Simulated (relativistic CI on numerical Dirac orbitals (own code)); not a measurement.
Sensitivity of the levels of Cm⁹⁺ to α and to the nuclear radius

Computed by Dirac-Coulomb-Breit CI, orbitals from a KLI potential per configuration, derivatives by finite differences, unscaled Slater integrals, QED left out (own radial code, finite nucleus).

Configuration list (outside the closed core [Xe] 4f14 5d10 6s2): 5f⁵6p². The list is cut by size and lacks configurations that can hold low levels.

With x = (α/α₀)² − 1 an excitation energy changes as ω = ω₀ + qx; K = 2q/ω₀ is the relative enhancement. Terms are leading LS components, so labels can repeat. The field-shift factor is F = δν/δ⟨r²⟩ for the transition from the lowest level.

Lowest level 5f⁵6p² ⁶H°5/2.

| Level | ω₀ (cm⁻¹) | q (cm⁻¹) | K | F (GHz/fm²) |
| --- | --- | --- | --- | --- |
| 5f⁵6p² ⁶H°7/2 | 7189.3 | 8953 | 2.49 | 1.67 |
| 5f⁵6p² ⁶F°5/2 | 13453.7 | 5259 | 0.782 | 1.99 |
| 5f⁵6p² ⁶H°9/2 | 13489.8 | 14160 | 2.1 | 3.02 |
| 5f⁵6p² ⁶F°3/2 | 13906.4 | 7828 | 1.13 | 2.26 |
| 5f⁵6p² ⁶F°1/2 | 14772.8 | 10210 | 1.38 | 2.57 |
| 5f⁵6p² ⁶H°11/2 | 18628.8 | 15970 | 1.71 | 3.98 |
| 5f⁵6p² ⁶F°7/2 | 19785.7 | 12590 | 1.27 | 3.49 |
| 5f⁵6p² ⁶H°13/2 | 22693.4 | 15020 | 1.32 | 4.64 |
| 5f⁵6p² ⁶H°15/2 | 24228.1 | 6964 | 0.575 | 4.53 |
| 5f⁵6p² ⁶F°9/2 | 25581.6 | 15740 | 1.23 | 4.68 |
| 5f⁵6p² ⁴G°5/2 | 27629.9 | 12990 | 0.941 | 4.67 |
| 5f⁵6p² ⁶F°11/2 | 30584.3 | 16960 | 1.11 | 5.43 |
| 5f⁵6p² ⁴M°15/2 | 30717.1 | 15130 | 0.985 | 6.06 |

At this charge energies of transitions that change n are usually good to better than 1 %, and those within a shell (Δn = 0) to a few per cent. Terms inside the open d or f shell come out 10 to 20 % too wide with unscaled integrals. Levels and lines within the n = 5 or 6 shells can be off by up to 10 % or somewhat more, and those that change n by about 2 %, since core polarisation is missing.
